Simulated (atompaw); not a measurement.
PBEsol PAW (atompaw) dataset for Ba, scalar-relativistic all-electron reference.

atompaw 4.2.0.5 was run on this input:

```
Ba 56
GGA-PBESOL scalarrelativistic loggrid 2001 logderivrange -4 5 226
6 6 5 0 0 0
6 0 1
6 1 0
5 2 1
0 0 0
c
c
c
c
v
v
c
c
c
v
v
c
c
v
2
3.00 2.60 2.25 1.55
n
n
y
2.2
n
bloechl sinc
bessel
PWSCFOUT
UPFDX 0.0125d0 UPFXMIN -7.d0 UPFZMESH 56.d0
END
```

Command:

```bash
atompaw < Ba.input > Ba.log
```

Output (summary file):

```
Completed calculations for Ba (AE)

 Exchange-correlation type: GGA, Perdew-Burke-Ernzerhof modified (PBEsol)

 Radial integration grid is logarithmic
 r0 =   1.1975110E-04 h =   6.7060616E-03   n =      2001 rmax =   8.0000000E+01

 Scalar relativistic calculation

 AEatom converged in  36 iterations
   nz     =  56.00
   delta  =       2.415670352819E-14

 All Electron Orbital energies:
  n  l      occupancy      energy
  1  0      2.0000000E+00 -2.7372041E+03
  2  0      2.0000000E+00 -4.3258356E+02
  3  0      2.0000000E+00 -9.1221440E+01
  4  0      2.0000000E+00 -1.7808706E+01
  5  0      2.0000000E+00 -2.3848930E+00
  6  0      1.0000000E+00 -2.0618611E-01
  2  1      6.0000000E+00 -3.8794606E+02
  3  1      6.0000000E+00 -7.6913297E+01
  4  1      6.0000000E+00 -1.3192421E+01
  5  1      6.0000000E+00 -1.2928018E+00
  6  1      0.0000000E+00 -7.3005450E-02
  3  2      1.0000000E+01 -5.6120402E+01
  4  2      1.0000000E+01 -6.4911909E+00
  5  2      1.0000000E+00 -9.9845695E-02

 Total energy
   Total                    :   -16264.62529562578857

 ---
 Completed calculations for Ba (SC)

 Exchange-correlation type: GGA, Perdew-Burke-Ernzerhof modified (PBEsol)

 Radial integration grid is logarithmic
 r0 =   1.1975110E-04 h =   6.7060616E-03   n =      2001 rmax =   8.0000000E+01

 Scalar relativistic calculation

 SCatom converged in   4 iterations
   nz     =  56.00
   delta  =       1.652869652329E-14

 Valence Electron Orbital energies:
  n  l      occupancy      energy
   5  0      2.0000000E+00 -2.3848930E+00
   6  0      1.0000000E+00 -2.0618611E-01
   5  1      6.0000000E+00 -1.2928018E+00
   6  1      0.0000000E+00 -7.3005449E-02
   5  2      1.0000000E+00 -9.9845700E-02

 Total energy
   Total                    :   -16264.62529560485746
   Valence                  :     -429.47710827180242

 PAW parameters:
       lmax =            2
         rc =    3.0123612551233894
        irc =         1512
   rc_shape =    2.6166396948523389
    rc_vloc =    2.2577083718106872
    rc_core =    1.5508244264770725
   Vloc: truncated form - Vps(r)=A.sin(qr)/r for r<rc
   Projector type: Bloechl + Gram-Schmidt ortho.
   Sinc^2 compensation charge shape zeroed at   2.6166E+00

 Number of basis functions     6
 No.   n  nodes  l      Energy         Cp coeff         Occ
  1    5    4    0   -0.2384893E+01 -0.2924283E+00  0.2000000E+01
  2    6    5    0   -0.2061861E+00 -0.2090623E+01  0.1000000E+01
  3    5    3    1   -0.1292802E+01  0.5888323E+00  0.6000000E+01
  4    6    4    1   -0.7300545E-01  0.7135545E-01  0.0000000E+00
  5    5    2    2   -0.9984570E-01  0.1499618E+00  0.1000000E+01
  6  999    3    2    0.2200000E+01 -0.6281181E-01  0.0000000E+00

 Eigenvalues of overlap operator (in the basis of projectors):
    1        3.23071484E-01
    2        3.43226596E-01
    3        8.85957430E-01
    4        3.12924393E+00
    5        5.47244075E+00
    6        1.17084581E+01

 Orbital leakage outside PAW augmentation regions
   orb  is_core?  %out_of_sphere
   1 0    T           0.00
   2 0    T          -0.00
   3 0    T           0.00
   4 0    T           0.00
   5 0    F           1.91
   6 0    F          90.03
   2 1    T           0.00
   3 1    T           0.00
   4 1    T           0.00
   5 1    F           7.24
   6 1    F          96.95
   3 2    T           0.00
   4 2    T           0.00
   5 2    F          61.22

 Summary of PAW energies
   Total valence energy     :   -429.47710757891360
   Smooth energy            :      8.25025987948666
   One center               :   -437.72736745840024
   Smooth kinetic           :     15.63731276045537
   Vloc energy              :      4.42537037161906
   Smooth exch-corr         :    -16.03380974402517
   One-center xc            :   -372.55409145971657
```

The run took about 9.2 s on one core of a shared host (Intel(R) Xeon(R) Platinum 8375C CPU @ 2.90GHz, 96 threads, 744 GiB, load 44).
